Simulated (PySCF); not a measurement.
Zero-point energy (kcal/mol) of eight silicon and germanium compounds: PBE-D3(BJ) beside PBE0-D3(BJ), computed with PySCF for isolated molecules in the bases named; differences from unrounded values. The eight are the first of their class met in an unordered collection, after screening for sound electronic states; none was chosen by its value. Each level has its own optimised geometry.

```json
[
 {"molecule": "C2H9ClOSi2, SMILES OCC[Si@H]([SiH3])Cl", "basis": "def2-SVP", "PBE0-D3(BJ)": "66.82", "PBE-D3(BJ)": "64.45", "difference": "-2.37"},
 {"molecule": "C3H10OSi2, SMILES CC(=O)[SiH2]C[SiH3]", "basis": "def2-SVP", "PBE0-D3(BJ)": "72.43", "PBE-D3(BJ)": "70.01", "difference": "-2.42"},
 {"molecule": "C₂H₇NSi, SMILES [SiH2]1CNC1", "basis": "def2-SVP", "PBE0-D3(BJ)": "55.14", "PBE-D3(BJ)": "53.15", "difference": "-1.99"},
 {"molecule": "FH6NOSi2, SMILES O[Si@@H]([SiH2]F)N", "basis": "def2-SVP", "PBE0-D3(BJ)": "43.98", "PBE-D3(BJ)": "42.49", "difference": "-1.49"},
 {"molecule": "CH5F3Si2, SMILES C[Si@H](F)[SiH](F)F", "basis": "def2-SVP", "PBE0-D3(BJ)": "40.12", "PBE-D3(BJ)": "38.79", "difference": "-1.33"},
 {"molecule": "C2H9NOSi, SMILES CO[Si@H](C)N", "basis": "def2-SVP", "PBE0-D3(BJ)": "71.68", "PBE-D3(BJ)": "69.39", "difference": "-2.29"},
 {"molecule": "C₃H₁₀OSi₂, SMILES [SiH2]([C@H](C=C)[SiH3])O", "basis": "def2-SVP", "PBE0-D3(BJ)": "73.27", "PBE-D3(BJ)": "70.87", "difference": "-2.40"},
 {"molecule": "N-(silylmethyl)propan-1-amine (C4H13NSi), SMILES CCCNC[SiH3]", "basis": "def2-SVP", "PBE0-D3(BJ)": "103.25", "PBE-D3(BJ)": "99.86", "difference": "-3.40"}
]
```

PBE-D3(BJ) lies below PBE0-D3(BJ) in 8 and above it in 0 of the eight; the mean signed difference is -2.21 and the largest -3.40 kcal/mol.
